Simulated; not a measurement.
Reaction (formal exchange of groups at a B–C bond): `C=C(C)BC` + `OC[Se]CF` → `CB[Se]CF` + `C=C(C)CO`

Isolated molecules relaxed with PBE0-D4/def2-TZVP; ΔE leaves out vibrations. CBS: MP2 limit from def2 TZ/QZ plus the TZ coupled-cluster correction, frozen cores. DFT in def2-TZVPP. B3LYP here is the variant with VWN-RPA as its local correlation; programs differ in this. For Se outer-core shells are correlated without core-valence functions, which leaves a few kJ/mol of doubt a bond. Scalar relativity is left out up to krypton. One conformer a species, not always the lowest.

`C=C(C)BC`:

Cartesian coordinates in Å:
```
C -0.530 0.867 -1.771
C -0.165 0.482 -0.541
C 0.098 1.491 0.539
B -0.024 -1.041 -0.283
C 0.377 -1.676 1.083
H -0.719 0.135 -2.549
H -0.651 1.914 -2.045
H -0.561 1.327 1.397
H -0.050 2.515 0.189
H 1.121 1.405 0.916
H -0.262 -1.773 -1.208
H 1.167 -2.424 0.951
H -0.483 -2.248 1.460
H 0.680 -0.974 1.863
```

`OC[Se]CF`:

Cartesian coordinates in Å:
```
O 0.030 1.647 0.726
C -0.186 0.371 1.237
Se 0.867 -1.034 0.354
C 0.048 -0.818 -1.384
F -1.190 -1.410 -1.459
H 0.962 1.863 0.828
H -1.239 0.137 1.093
H 0.062 0.279 2.300
H -0.063 0.249 -1.580
H 0.710 -1.285 -2.115
```

`CB[Se]CF`:

Z-matrix (Å, degrees):
```
C
B 1 1.556
H 1 1.097 2 109.1
H 1 1.096 2 109.7 3 114.8
H 1 1.091 2 115.5 3 -122.2
Se 2 1.914 1 121.1 3 121.7
H 2 1.197 1 122.3 3 -58.8
C 6 1.951 2 100.0 1 -178.7
F 8 1.369 6 111.3 2 94.8
H 8 1.091 6 107.9 2 -146.0
H 8 1.090 6 108.2 2 -25.2
```

`C=C(C)CO`:

```xyz
13

C    -0.590   -0.819    1.281
C     0.043   -0.211    0.282
C     1.227    0.678    0.482
C    -0.422   -0.384   -1.135
O    -0.799    0.843   -1.735
H    -1.447   -1.458    1.097
H    -0.270   -0.708    2.311
H     2.110    0.255   -0.009
H     1.454    0.816    1.540
H     1.056    1.656    0.026
H    -1.240   -1.114   -1.173
H     0.396   -0.767   -1.754
H    -1.518    1.212   -1.214
```

```
             level  ΔE (kJ/mol)  difference from CCSD(T)/CBS
         r2SCAN-D4        -74.9                          2.3
           PBE0-D4        -76.0                          1.2
           ωB97X-V        -74.3                          2.9
               PBE        -73.1                          4.1
              PBE0        -76.6                          0.6
             B3LYP        -71.0                          6.2
     HF/def2-TZVPP        -75.6                          1.6
SCS-MP2/def2-TZVPP        -76.0                          1.2
     HF/def2-QZVPP        -74.9                          2.3
    MP2/def2-QZVPP        -77.9                         -0.7
       CCSD(T)/CBS        -77.2                            0
```

Largest T1 diagnostic among the species: 0.012.

From PBE to PBE0 (25 % exact exchange), in def2-TZVPP and without D4, ΔE moves by −3.5 kJ/mol.

CCSD(T)/CBS has its own doubt, a few kJ/mol and more with outer-core shells, so smaller differences from it don't rank the levels.

Wall times of runs on species here (10 to 14 atoms): PBE0-D4/def2-TZVPP single point (4 runs), 2.5 to 3.7 s each; r2SCAN-D4/def2-TZVPP single point (4 runs), 4 to 5.5 s each; wB97X-V/def2-TZVPP single point (4 runs), 7.5 to 9.5 s each; MP2/def2-QZVPP single point (4 runs), 25 to 31 s each; PBE0-D4/def2-TZVP relaxation (4 runs), 24 to 55 s each; CCSD(T)/def2-TZVPP single point (4 runs), 2.5 to 5.4 min each. They ran on 4 threads of various Arm Neoverse and Intel Xeon processors. The hosts were shared, so the times are rough. The program was a development build.
